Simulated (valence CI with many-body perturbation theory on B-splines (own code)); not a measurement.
# Forbidden lines of Cm54+

Calculated by configuration interaction combined with many-body perturbation theory (CI+MBPT): six valence electrons over a frozen Dirac-Fock core [Kr], a basis of 7 s, 7 p, 8 d, 6 f, 4 g, 1 h functions for each j, with the one-electron correlation potential Σ1, the two-electron term Σ2, the three-electron term Σ3, Breit, model QED; selected CI, second order for the rest, scaled by the run's own slope (own B-spline code, finite nucleus).

No measured spectrum was set against this ion. As an estimate, large intervals hold to a few tenths of a per cent, small ones and those within an open d or f shell to about a per cent. Among the levels kept, up to 670 cm⁻¹ of a level comes from second order outside the variational space, and about a tenth of that is noise between levels of different J, which matters for small intervals. The list stops below the first excitations out of the core. Only levels of the ground parity were solved; by the run's estimate the other parity begins above the list, which can be wrong where configurations are misplaced.

Lines 1 to 50 of 89 in falling wavelength, among levels below 1597900 cm⁻¹, chosen from the decays that carry over 1 % of a level's rate. Wavelengths and rates use the calculated energies. Electric multipoles are in the length gauge with retardation, E1 and E2 with the static RPA response of the core. M1 uses the relativistic operator with retardation. Weak lines are less certain than strong ones. Lines between different terms over intervals too small for the method are left out, as are lines whose strength nearly cancels. The highest levels of a list are the least certain. Branching is blank where the lifetime is uncertain.

Levels are named by their leading jj configuration (3d3/2^4 stands for four electrons in 3d with j = 3/2), which in mixed levels can hold well under half, so a name can repeat and another be missing. Letters in brackets count levels of one name in rising energy.

| λ vac (nm) | Upper | Lower | Type | A (s⁻¹) | Branch % |
| --- | --- | --- | --- | --- | --- |
| 290.1 | (4d3/2^4 4d5/2^2) J=2 | (4d3/2^4 4d5/2^2) J=4 | E2 | 9.60e-03 | 100.0 |
| 113.0 | (4d3/2^4 4d5/2^2) J=0 | (4d3/2^4 4d5/2^2) J=2 | E2 | 4.10e+00 | 100.0 |
| 109.9 | (4d3/2^3 4d5/2^3) J=0 | (4d3/2^3 4d5/2^3) J=1 [a] | M1 | 9.02e+03 |  |
| 97.93 | (4d3/2^3 4d5/2^3) J=4 [b] | (4d3/2^3 4d5/2^3) J=5 | M1 | 1.06e+03 | 1.8 |
| 71.28 | (4d3/2^3 4d5/2^3) J=4 [b] | (4d3/2^3 4d5/2^3) J=4 [a] | M1 | 3.12e+03 | 5.4 |
| 67.75 | (4d3/2^3 4d5/2^3) J=2 [b] | (4d3/2^3 4d5/2^3) J=3 [a] | M1 | 6.37e+03 | 2.2 |
| 40.62 | (4d3/2^2 4d5/2^4) J=0 [b] | (4d3/2^2 4d5/2^4) J=1 | M1 | 3.84e+04 | 1.1 |
| 23.82 | (4d3/2^2 4d5/2^4) J=2 [a] | (4d3/2^3 4d5/2^3) J=1 [b] | M1 | 1.23e+05 | 1.6 |
| 23.17 | (4d3/2^2 4d5/2^4) J=0 [a] | (4d3/2^3 4d5/2^3) J=1 [b] | M1 | 2.90e+05 | 3.4 |
| 23.04 | (4d3/2^3 4d5/2^3) J=1 [a] | (4d3/2^4 4d5/2^2) J=0 | M1 | 5.76e+05 | 13.0 |
| 22.50 | (4d3/2^2 4d5/2^4) J=4 [a] | (4d3/2^3 4d5/2^3) J=4 [b] | M1 | 1.04e+05 | 1.7 |
| 22.23 | (4d3/2^2 4d5/2^4) J=3 [a] | (4d3/2^3 4d5/2^3) J=3 [c] | M1 | 8.98e+04 | 1.6 |
| 22.20 | (4d3/2^2 4d5/2^4) J=3 [a] | (4d3/2^3 4d5/2^3) J=2 [b] | M1 | 1.85e+05 | 3.2 |
| 21.46 | (4d3/2^2 4d5/2^4) J=5 | (4d3/2^3 4d5/2^3) J=4 [b] | M1 | 5.21e+05 | 14.5 |
| 20.81 | (4d3/2^2 4d5/2^4) J=2 [a] | (4d3/2^3 4d5/2^3) J=3 [b] | M1 | 9.10e+04 | 1.2 |
| 20.38 | (4d3/2^2 4d5/2^4) J=3 [b] | (4d3/2^3 4d5/2^3) J=2 [b] | M1 | 1.48e+05 | 3.7 |
| 20.29 | (4d3/2^2 4d5/2^4) J=1 | (4d3/2^3 4d5/2^3) J=2 [b] | M1 | 7.33e+05 | 15.0 |
| 20.23 | (4d3/2^2 4d5/2^4) J=3 [b] | (4d3/2^3 4d5/2^3) J=4 [b] | M1 | 8.64e+05 | 21.7 |
| 19.98 | (4d3/2^3 4d5/2^3) J=3 [a] | (4d3/2^4 4d5/2^2) J=2 | M1 | 1.03e+06 | 27.1 |
| 19.98 | (4d3/2^2 4d5/2^4) J=1 | (4d3/2^3 4d5/2^3) J=1 [b] | M1 | 7.46e+05 | 15.3 |
| 19.69 | (4d3/2^2 4d5/2^4) J=4 [b] | (4d3/2^3 4d5/2^3) J=3 [c] | M1 | 1.39e+05 | 4.8 |
| 19.65 | (4d3/2^2 4d5/2^4) J=4 [a] | (4d3/2^3 4d5/2^3) J=3 [b] | M1 | 2.39e+05 | 4.0 |
| 19.52 | (4d3/2^2 4d5/2^4) J=4 [b] | (4d3/2^3 4d5/2^3) J=4 [b] | M1 | 3.87e+04 | 1.3 |
| 19.51 | (4d3/2^2 4d5/2^4) J=2 [b] | (4d3/2^3 4d5/2^3) J=2 [b] | M1 | 1.05e+05 | 3.2 |
| 19.28 | (4d3/2^2 4d5/2^4) J=3 [a] | (4d3/2^3 4d5/2^3) J=3 [b] | M1 | 3.01e+05 | 5.3 |
| 19.23 | (4d3/2^2 4d5/2^4) J=2 [b] | (4d3/2^3 4d5/2^3) J=1 [b] | M1 | 5.41e+04 | 1.7 |
| 19.14 | (4d3/2^3 4d5/2^3) J=1 [a] | (4d3/2^4 4d5/2^2) J=2 | M1 | 3.85e+06 | 87.0 |
| 18.99 | (4d3/2^2 4d5/2^4) J=3 [a] | (4d3/2^3 4d5/2^3) J=2 [a] | M1 | 8.05e+05 | 14.0 |
| 18.96 | (4d3/2^2 4d5/2^4) J=1 | (4d3/2^3 4d5/2^3) J=0 | M1 | 9.40e+05 | 19.2 |
| 18.70 | (4d3/2^3 4d5/2^3) J=3 [a] | (4d3/2^4 4d5/2^2) J=4 | M1 | 2.78e+06 | 72.9 |
| 18.59 | (4d3/2^2 4d5/2^4) J=2 [a] | (4d3/2^3 4d5/2^3) J=1 [a] | M1 | 1.82e+06 | 23.5 |
| 18.57 | (4d3/2^3 4d5/2^3) J=4 [a] | (4d3/2^4 4d5/2^2) J=4 | M1 | 3.34e+06 | 100.0 |
| 18.29 | (4d3/2^2 4d5/2^4) J=4 [a] | (4d3/2^3 4d5/2^3) J=5 | M1 | 8.42e+05 | 14.0 |
| 18.20 | (4d3/2^2 4d5/2^4) J=0 [a] | (4d3/2^3 4d5/2^3) J=1 [a] | M1 | 8.37e+06 | 96.6 |
| 18.11 | (4d3/2^3 4d5/2^3) J=1 [b] | (4d3/2^4 4d5/2^2) J=0 | M1 | 1.52e+06 | 92.8 |
| 17.90 | (4d3/2^2 4d5/2^4) J=3 [b] | (4d3/2^3 4d5/2^3) J=3 [b] | M1 | 1.58e+06 | 39.6 |
| 17.86 | (4d3/2^2 4d5/2^4) J=2 [a] | (4d3/2^3 4d5/2^3) J=3 [a] | M1 | 5.68e+06 | 73.4 |
| 17.70 | (4d3/2^2 4d5/2^4) J=5 | (4d3/2^3 4d5/2^3) J=6 | M1 | 1.89e+06 | 52.7 |
| 17.69 | (4d3/2^2 4d5/2^4) J=2 [c] | (4d3/2^3 4d5/2^3) J=3 [c] | M1 | 1.60e+06 | 31.3 |
| 17.67 | (4d3/2^2 4d5/2^4) J=2 [c] | (4d3/2^3 4d5/2^3) J=2 [b] | M1 | 1.81e+06 | 35.4 |
| 17.64 | (4d3/2^2 4d5/2^4) J=3 [b] | (4d3/2^3 4d5/2^3) J=2 [a] | M1 | 1.05e+06 | 26.5 |
| 17.60 | (4d3/2^2 4d5/2^4) J=5 | (4d3/2^3 4d5/2^3) J=5 | M1 | 9.60e+05 | 26.8 |
| 17.57 | (4d3/2^2 4d5/2^4) J=1 | (4d3/2^3 4d5/2^3) J=2 [a] | M1 | 6.92e+05 | 14.2 |
| 17.49 | (4d3/2^3 4d5/2^3) J=2 [a] | (4d3/2^4 4d5/2^2) J=2 | M1 | 2.13e+06 | 99.8 |
| 17.44 | (4d3/2^2 4d5/2^4) J=2 [c] | (4d3/2^3 4d5/2^3) J=1 [b] | M1 | 8.89e+05 | 17.3 |
| 17.34 | (4d3/2^2 4d5/2^4) J=4 [b] | (4d3/2^3 4d5/2^3) J=3 [b] | M1 | 4.85e+05 | 16.9 |
| 17.34 | (4d3/2^3 4d5/2^3) J=5 | (4d3/2^4 4d5/2^2) J=4 | M1 | 7.38e+05 | 99.5 |
| 17.25 | (4d3/2^3 4d5/2^3) J=6 | (4d3/2^4 4d5/2^2) J=4 | E2 | 4.07e+02 | 100.0 |
| 17.24 | (4d3/2^3 4d5/2^3) J=3 [b] | (4d3/2^4 4d5/2^2) J=2 | M1 | 3.30e+05 | 25.9 |
| 17.22 | (4d3/2^2 4d5/2^4) J=2 [b] | (4d3/2^3 4d5/2^3) J=3 [b] | M1 | 9.40e+05 | 28.8 |

The run behind this needed 20 min on one thread of Intel Xeon at 2.3 GHz. The host was shared, so the time is rough.
